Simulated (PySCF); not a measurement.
## Working out the ionisation energy of Po⁺

Po⁺ [Xe] 4f14 5d10 6s2 6p3 (4S) → Po²⁺ [Xe] 4f14 5d10 6s2 6p2 (3P). Computed with PySCF 2.14 in aug-cc-pwCVTZ-PP with ECP60MDF, with a scalar-relativistic core potential. Frozen: 5s2 5p6 5d10. Energies in hartree (1 hartree = 27.21139 eV):

```json
{"part": "UHF", "Po⁺ (lower)": "-236.459601", "Po²⁺ (upper)": "-235.818072"}
{"part": "CCSD correlation", "Po⁺ (lower)": "-0.065092", "Po²⁺ (upper)": "-0.051263"}
{"part": "(T)", "Po⁺ (lower)": "-0.001685", "Po²⁺ (upper)": "-0.000904"}
```

Question: What does Hartree-Fock give?

Answer: (-235.818072) − (-236.459601) = 0.641529 hartree = 17.457 eV.

Question: What do CCSD and CCSD(T) give?

Answer: The CCSD correlation energies differ by 0.013829 hartree = 0.376 eV and the triples by 0.000781 hartree = 0.021 eV, so CCSD gives 17.833 eV and CCSD(T) 17.854 eV.

Reference: 19.3 ± 1.7 eV (semi-empirical (NIST evaluation); NIST Atomic Spectra Database, ionization energies), between the lowest levels; spin-orbit coupling is absent from the calculation.

What remains against the reference includes basis incompleteness, the frozen core and higher excitations.
